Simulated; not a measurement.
Reaction (ligand exchange at a Ga–C bond): `B[CH2][GaH][CH3]` + `NCF` → `[CH3][GaH][NH]CF` + `BC`

Computed with an electronic-structure code on PBE0-D4/def2-TZVP structures; ΔE is electronic, products minus reactants. CCSD(T)/CBS adds triple-zeta CCSD(T) − MP2 to the extrapolated MP2 energy (def2 sets, frozen cores). This one scheme is used for every species. DFT in def2-TZVPP. B3LYP here is the variant with VWN-RPA as its local correlation; programs differ in this. For Ga outer-core shells are correlated without core-valence functions, which leaves a few kJ/mol of doubt a bond. Scalar relativity is left out up to krypton. One conformer a species, not always the lowest.

```tsv
level	ΔE (eV)
ωB97X-V	-0.31
B3LYP	-0.29
MP2/def2-TZVPP	-0.27
SCS-MP2/def2-TZVPP	-0.31
CCSD/def2-TZVPP	-0.30
CCSD(T)/def2-TZVPP	-0.28
MP2/def2-QZVPP	-0.28
HF/CBS(def2)	-0.40
```

Task: What does CCSD(T)/CBS give? (Best estimate.)

Result: The calculation gave: -0.28 eV. The listed levels differ from it by -0.03, -0.01, 0.01, -0.03, -0.02, 0.00, 0.00, -0.12 eV.

Largest T1 diagnostic among the species: 0.013.

In def2-TZVPP, CCSD(T) changes the Hartree–Fock value by +0.11 eV (the triples alone add +0.02 eV) and MP2 changes it by +0.12 eV.

CCSD(T)/CBS has its own doubt, a few kJ/mol and more with outer-core shells, so smaller differences from it don't rank the levels.

Wall times of runs on species here (7 to 12 atoms): PBE0-D4/def2-TZVPP single point (4 runs), 1.1 to 3.9 s each; CCSD(T)/def2-TZVPP single point (4 runs), 7 s to 6.5 min each. They ran on 2 to 4 threads of Arm Neoverse V1 or Arm Neoverse V2 (where recorded). Some hosts were shared, so the times are rough. The program was a development build.
